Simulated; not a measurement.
`[CH3][Ti]([Cl])([Cl])[Cl]` + H₂S → `[SH][Ti]([Cl])([Cl])[Cl]` + CH₄ at 400 K and 1 bar (ligand exchange at a Ti–C bond).

Computed with an electronic-structure code on PBE0-D4/def2-TZVP structures; ΔE is electronic, products minus reactants. CBS: MP2 limit from def2 TZ/QZ plus the TZ coupled-cluster correction, frozen cores. This one scheme is used for every species. For Ti outer-core shells are correlated without core-valence functions, which leaves a few kJ/mol of doubt a bond. Scalar relativity is left out up to krypton. Each species was taken in one conformer, which may not be the lowest.

```tsv
species	CCSD(T)/CBS energy (Eh)	H − E (kJ/mol)	S (J/(mol·K))
`[CH3][Ti]([Cl])([Cl])[Cl]`	-2268.31189	138.6	411.3
H₂S	-398.97279	53.4	215.9
`[SH][Ti]([Cl])([Cl])[Cl]`	-2626.86635	70.1	423.3
CH₄	-40.46206	131.3	197.2
```

H − E and S are ideal-gas, rigid-rotor, harmonic terms from PBE0-D4/def2-TZVP, for one conformer and one mirror image of each species. 1 Eh = 2625.50 kJ/mol, R = 8.31446 J/(mol·K).

Problem. By hand: ΔE, ΔH, ΔS and ΔG.

Solution. ΔE = (-2626.86635) + (-40.46206) − (-2268.31189) − (-398.97279) = -0.04373 Eh = -114.8 kJ/mol. Δ(H − E) = 70.1 + 131.3 − 138.6 − 53.4 = 9.4, so ΔH = -105.4 kJ/mol. ΔS = 423.3 + 197.2 − 411.3 − 215.9 = -6.7 J/(mol·K). ΔG = -105.4 − 400 × (-6.7)/1000 = -102.7 kJ/mol.

Problem. By hand: the equilibrium constant, and the temperature at which ΔG would vanish if ΔH and ΔS stayed fixed.

Solution. log₁₀ K = −ΔG/(RT ln 10) = 13.4. ΔG = 0 at ΔH/ΔS = 15731 K, far beyond where these terms or the molecules hold.

The number of gas molecules stays the same, so ΔS is small and ΔH decides. A doubt of 5 kJ/mol in ΔE shifts log₁₀ K by 0.7 here. Other conformers and mirror images would add mixing entropy, several J/(mol·K) or more a flexible species. These are equilibria of isolated gas molecules and say nothing of rates. Largest T1 diagnostic: 0.026 (customary marks: 0.02 for closed shells, 0.045 for open ones).

Wall times of runs on species here (3 to 8 atoms): PBE0-D4/def2-TZVP relaxation (4 runs), 0.6 to 44 s each; PBE0-D4/def2-TZVP vibrational analysis (4 runs), 1.7 s to 3.7 min each. They ran on 2 to 4 threads of AMD EPYC 7R43 (where recorded). Some hosts were shared, so the times are rough. The program was a development build.
